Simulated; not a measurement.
Two isomers of C2H8FNSi: A = `N[SiH2]CCF`, B = `C[Si](C)(N)F`.

Gas-phase electronic energies from the program, PBE0-D4/def2-TZVP geometries. CCSD(T)/CBS is the MP2 limit (def2-TZVPP, def2-QZVPP) plus CCSD(T) − MP2 in def2-TZVPP, frozen cores. DFT in def2-TZVPP. B3LYP here is the variant with VWN-RPA as its local correlation; programs differ in this. Each species was taken in one conformer, which may not be the lowest.

Which isomer does CCSD(T)/CBS put lower? Give the gap. (Estimate.)

Computed: B, by 303.4 kJ/mol.

Give E(B) − E(A) in kJ/mol with B3LYP, PBE-D4, CCSD(T)/def2-TZVPP, PBE0-D4, HF/def2-TZVPP, B3LYP-D4, B2PLYP. (Estimate.)

Computed: B3LYP -292.5, PBE-D4 -287.1, CCSD(T)/def2-TZVPP -298.2, PBE0-D4 -293.0, HF/def2-TZVPP -292.6, B3LYP-D4 -296.0, B2PLYP -299.4. None reverses the order clearly.

Largest T1 diagnostic: 0.010.

The D4 term adds −3.5 kJ/mol with B3LYP and −1.9 kJ/mol with PBE0; it sums over pairs of atoms, weighted by their polarisabilities, and B3LYP, whose exchange is more repulsive, gets the larger term. In def2-TZVPP, CCSD(T) changes the Hartree–Fock value by −5.6 kJ/mol (the triples alone add +0.4 kJ/mol) and MP2 changes it by −16.8 kJ/mol.

Wall times of runs on species here (13 atoms): PBE-D4/def2-TZVPP single point (2 runs), 2.4 to 2.9 s each; CCSD(T)/def2-TZVPP single point (2 runs), 2.1 to 4.6 min each. They ran on 4 threads of Arm Neoverse V1 or Intel Xeon at 2.8 GHz. The hosts were shared, and the program was a development build.
